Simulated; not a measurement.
Values are calculated unless marked as measured or tabulated.
Coulomb parameter of the 6d shell of neutral darmstadtium in the model configuration [Rn] 5f14 6d9 7s1, as a second difference U = [E(n + 0.25) + E(n - 0.25) - 2 E(n)] / (0.25)^2 with all orbitals relaxed. "Bare": the charge of the atom changes with n. "Screened": the 7s shell takes up the change at fixed total charge, which measures U(6d,6d) + U(7s,7s) - 2 U(6d,7s). Level of theory: Dirac Kohn-Sham, LDA (Slater exchange, Perdew-Wang correlation), spin-unpolarised, spherical densities, finite nucleus; open shells are shared between the two j in proportion to 2j + 1; Fermi nuclear charge, rms radius 6.05 fm (estimated from 0.836 A^(1/3) + 0.57 fm) (a radial shooting solver on a logarithmic mesh with Libxc functionals). Estimate both.

Answer. U(bare) = 8.596 eV, U(screened by 7s) = 0.389 eV. The step up makes a negative ion, whose loosely bound charge lowers the bare value.

Time and hardware: 5 timed runs behind this took 0.24 to 0.3 s of wall time each (median 0.29 s), on one thread (processor not recorded).
